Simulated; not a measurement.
# Which isomer of H3SbSi gives these data?

These gas-phase data were calculated for one isomer of H3SbSi at PBE0-D3(BJ)/def2-SVP (harmonic, unscaled wavenumbers; equilibrium rotational constants with average atomic masses):

- rotational constants: 62.34, 3.137, 3.084 GHz
- all wavenumbers above 1500 cm⁻¹: 2040, 1973, 1960

Candidates:

(1) `[SiH][SbH2]`, a singlet
(2) `[SiH2]=[SbH]`, a singlet

Question: Assign the data to one candidate and say why.

Answer: Candidate (1). 1 mode lies between 2000 and 2380 cm⁻¹, one for each Si–H bond, while (2) has 2.

The same quantities for all candidates:

```tsv
	rotational constants (GHz)	wavenumbers above 1500 cm⁻¹	E above the lowest, PBE0-D3(BJ)/def2-SVP (kcal/mol)
(1)	62.34, 3.137, 3.084	2040, 1973, 1960	24.2
(2)	84.09, 3.504, 3.364	2259, 2232, 1946	0.0
```

Each candidate is one conformer. Atoms past krypton carry core potentials. Programs: an electronic-structure code.

Run times: 4 timed runs behind this (inputs of 5 atoms) needed 24 s to 1.7 min of wall time each, on one thread of AMD EPYC (Zen 3). The hosts were shared, and the program was a development build.
